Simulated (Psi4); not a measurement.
A dimer, CH3F ··· Br- (SMILES CF and [Br-]) (charge -1), singlet; the first 5 atoms form monomer A.

```
6

C     -0.0662     0.0084    -0.0021
F      1.3112    -0.1671     0.0415
H     -0.5003    -0.3852     0.9179
H     -0.4624    -0.5298    -0.8642
H     -0.2823     1.0737    -0.0931
Br    -2.8624     0.3644    -0.0905
```

Task: What interaction energy does SAPT0/jun-cc-pVDZ, frozen core (Psi4) give, and which attractive term is the largest?

Result: Total -8.13 kJ/mol: electrostatics -96.85, exchange 133.37, induction -24.76, dispersion -19.90. The most attractive term is electrostatics.
